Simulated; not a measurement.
The gradient vanishes at this geometry of C2H8NSi (charge +1).

```xyz
12

C     -0.3533    -1.1083    -0.2678
Si     1.3484    -0.2253    -0.2591
C      0.1343     1.1450     0.3099
N     -1.0368     0.1733     0.1992
H     -0.5182    -1.9024     0.4583
H     -0.7612    -1.4173    -1.2285
H      1.9540    -0.0158    -1.5875
H      2.2938    -0.6941     0.7712
H      0.2197     1.5079     1.3325
H     -0.0233     1.9929    -0.3542
H     -1.5168     0.0489     1.0898
H     -1.7407     0.4956    -0.4639
```
Charge +1, spin multiplicity 1.

A frequency calculation with PBE0-D3(BJ)/def2-TZVP, restricted follows. What does it show?

First-order saddle, 98i cm⁻¹. Harmonic wavenumbers (cm⁻¹): 98i, 456, 464, 544, 646, 752, 763, 768, 790, 880, 888, 943, 945, 1082, 1216, 1240, 1288, 1320, 1332, 1452, 1464, 1646, 2285, 2309, 3121, 3122, 3188, 3189, 3467, 3526. The lowest imaginary mode moves mainly H12, H11, H10, H9, H5. Stepping along it and relaxing lowers the energy by 0.35 kcal/mol: the bonds are kept (that point against this one: another conformation, C–N–C–Si torsions 17° against 0°), and the point group is then Cs (minimum). The finite-difference Hessian keeps the D3 coordination weights fixed. Another start of this set ends 23.2 kcal/mol lower than the final point (CC[SiH]=[NH2+]; C1).
